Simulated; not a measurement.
The gradient vanishes at this geometry of C2H5N.

```xyz
8

C      1.1791     0.2523    -0.0260
C      0.0160    -0.3419     0.2895
N     -1.2613     0.1152    -0.0138
H      1.2211     1.1605    -0.6308
H      2.1194    -0.1554     0.3377
H      0.0157    -1.2491     0.9011
H     -1.3145     0.8179    -0.7470
H     -1.9752    -0.5997    -0.1104
```
Charge 0, spin multiplicity 1.

Task: Is this stationary point a minimum or a saddle point for PBE/def2-TZVP, restricted? Give the evidence from the Hessian.

Result: Minimum. Vibrational wavenumbers (cm⁻¹): 359, 457, 560, 680, 765, 930 (the lowest ones). Another start of this set ends 2.10 kcal/mol lower at this level ([H]/N=C/C; Cs).
